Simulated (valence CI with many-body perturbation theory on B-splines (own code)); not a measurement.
No51+: calculated level list

Level of theory: valence CI with perturbative core correlation (CI+MBPT): five valence electrons over a frozen Dirac-Fock core [Kr] 4d10, radial functions for each j: 7 s, 7 p, 7 d, 7 f, 4 g, 2 h, with the one-electron correlation potential Σ1 (screened to all orders), the two-electron term Σ2, the three-electron term Σ3, Breit, model QED; selected single and double excitations, second order for the rest, scaled by the run's own slope (own B-spline code, finite nucleus).

No measured spectrum was set against this ion. As an estimate, large intervals hold to a few tenths of a per cent, small ones and those within an open d or f shell to about a per cent. Among the levels kept, up to 910 cm⁻¹ of a level comes from second order outside the variational space, and about a tenth of that is noise between levels of different J, which matters for small intervals. Only levels of the ground parity were solved; by the run's estimate the other parity begins above the list, which can be wrong where configurations are misplaced.

Levels 46 to 90 of 193, with energies above the lowest level, (4f5/2^5) J=5/2. "Leading %" is the weight of the configuration and term that name the level; weights of strongly mixed levels are sums over their largest components and can fall short. In the jj column 3d3/2^4 stands for four electrons in 3d with j = 3/2. Lifetimes count E1, E2, E3, M1 and M2 decay at the calculated energies, and are blank where another channel may lead or the interval is too uncertain; long ones can be off by a factor of two.

```tsv
No.	Configuration	Term	J	E (eV)	Leading %	Lifetime	Leading jj	Second component
46	4f5	2H°	11/2	61.653	36		4f5/2^3 4f7/2^2 (94 %)	25 % 4f5 4H°
47	4f5	2G°	9/2	61.794	25	28.8 μs	4f5/2^3 4f7/2^2 (89 %)	23 % 4f5 4F°
48	4f5	2D°	5/2	62.133	36	16.4 μs	4f5/2^3 4f7/2^2 (96 %)	28 % 4f5 4F°
49	4f5	4G°	7/2	62.212	28	6.74 μs	4f5/2^3 4f7/2^2 (90 %)	23 % 4f5 2F°
50	4f5	2I°	13/2	62.519	30	13.7 μs	4f5/2^3 4f7/2^2 (94 %)	23 % 4f5 2K°
51	4f5	4P°	1/2	65.767	50	4.18 μs	4f5/2^3 4f7/2^2 (97 %)	36 % 4f5 4D°
52	4f5	4D°	3/2	66.270	31	3.42 μs	4f5/2^3 4f7/2^2 (88 %)	28 % 4f5 4F°
53	4f5	4I°	9/2	66.991	20	4.42 μs	4f5/2^3 4f7/2^2 (86 %)	19 % 4f5 2H°
54	4f5	6P°	7/2	67.454	36	8.29 μs	4f5/2^3 4f7/2^2 (79 %)	21 % 4f5 2G°
55	4f5	4I°	13/2	67.808	24	6.76 μs	4f5/2^3 4f7/2^2 (82 %)	19 % 4f5 4H°
56	4f5	2H°	11/2	69.535	23		4f5/2^3 4f7/2^2 (66 %)	19 % 4f5 4G°
57	4f5	4K°	17/2	69.880	42	34.6 μs	4f5/2^3 4f7/2^2 (86 %)	33 % 4f5 2L°
58	4f5	6H°	15/2	71.484	32	3.96 μs	4f5/2^2 4f7/2^3 (76 %)	18 % 4f5 4M°
59	4f5	2H°	9/2	71.608	30	22.4 μs	4f5/2^3 4f7/2^2 (88 %)	23 % 4f5 2G°
60	4f5	4I°	11/2	72.843	26	2.71 μs	4f5/2^2 4f7/2^3 (70 %)	21 % 4f5 6H°
61	4f5	6H°	13/2	73.051	27	3.68 μs	4f5/2^2 4f7/2^3 (67 %)	19 % 4f5 2I°
62	4f5	2K°	15/2	73.687	28	7.94 μs	4f5/2^3 4f7/2^2 (60 %)	21 % 4f5 4K°
63	4f5	4F°	5/2	73.970	26	3.42 μs	4f5/2^2 4f7/2^3 (61 %)	22 % 4f5 4G°
64	4f5	6F°	7/2	74.254	26	2.84 μs	4f5/2^2 4f7/2^3 (66 %)	22 % 4f5 2F°
65	4f5	2G°	9/2	74.863	22	4.92 μs	4f5/2^3 4f7/2^2 (61 %)	21 % 4f5 4H°
66	4f5	2H°	11/2	75.093	32		4f5/2^3 4f7/2^2 (89 %)	27 % 4f5 4H°
67	4f5	4D°	5/2	75.095	24	3.73 μs	4f5/2^3 4f7/2^2 (50 %)	23 % 4f5 4F°
68	4f5	4F°	7/2	75.115	21	4.19 μs	4f5/2^3 4f7/2^2 (50 %)	18 % 4f5 2F°
69	4f5	2K°	13/2	75.320	31		4f5/2^3 4f7/2^2 (78 %)	29 % 4f5 2I°
70	4f5	4K°	17/2	75.673	40	4.48 μs	4f5/2^2 4f7/2^3 (92 %)	32 % 4f5 4M°
71	4f5	4M°	19/2	75.947	61	5.16 μs	4f5/2^2 4f7/2^3 (98 %)	25 % 4f5 2M°
72	4f5	4F°	5/2	75.952	36	5.98 μs	4f5/2^3 4f7/2^2 (74 %)	17 % 4f5 4D°
73	4f5	4G°	9/2	76.118	29	3.84 μs	4f5/2^2 4f7/2^3 (55 %)	17 % 4f5 4H°
74	4f5	4D°	3/2	76.282	29	3.33 μs	4f5/2^2 4f7/2^3 (68 %)	21 % 4f5 2P°
75	4f5	4I°	9/2	77.545	26	2.97 μs	4f5/2^2 4f7/2^3 (92 %)	25 % 4f5 4G°
76	4f5	4M°	21/2	77.717	52	6.74 μs	4f5/2^2 4f7/2^3 (96 %)	47 % 4f5 2O°
77	4f5	4D°	3/2	77.792	33	5.11 μs	4f5/2^3 4f7/2^2 (56 %)	22 % 4f5 2P°
78	4f5	4K°	15/2	77.807	50	5.25 μs	4f5/2^2 4f7/2^3 (88 %)	18 % 4f5 4L°
79	4f5	4P°	1/2	77.835	66	2.99 μs	4f5/2^2 4f7/2^3 (91 %)	18 % 4f5 4D°
80	4f5	4L°	19/2	78.046	51	5.67 μs	4f5/2^2 4f7/2^3 (99 %)	34 % 4f5 2N°
81	4f5	4G°	11/2	79.227	23	3.92 μs	4f5/2^2 4f7/2^3 (80 %)	22 % 4f5 6F°
82	4f5	4D°	1/2	79.359	52		4f5/2^3 4f7/2^2 (72 %)	29 % 4f5 2P°
83	4f5	2M°	17/2	79.782	41	8.25 μs	4f5/2^2 4f7/2^3 (96 %)	37 % 4f5 2L°
84	4f5	4H°	13/2	79.918	38		4f5/2^2 4f7/2^3 (94 %)	37 % 4f5 2K°
85	4f5	2G°	7/2	80.035	23		4f5/2^3 4f7/2^2 (51 %)	23 % 4f5 4F°
86	4f5	4G°	5/2	80.345	23	2.42 μs	4f5/2^2 4f7/2^3 (86 %)	19 % 4f5 2F°
87	4f5	4K°	11/2	80.435	23	3.54 μs	4f5/2^2 4f7/2^3 (92 %)	19 % 4f5 4H°
88	4f5	4F°	7/2	81.057	33		4f5/2^2 4f7/2^3 (78 %)	32 % 4f5 4D°
89	4f5	2F°	7/2	81.929	26	3.45 μs	4f5/2^2 4f7/2^3 (71 %)	20 % 4f5 4H°
90	4f5	2H°	11/2	81.953	38		4f5/2^2 4f7/2^3 (94 %)	23 % 4f5 4I°
```

Where two levels of one J and parity lie close, their mixing, g and order are uncertain.

Cost: the calculation behind this needed 5.3 min of wall time on one thread of Intel Xeon at 2.3 GHz. The host was shared, so the time is rough.
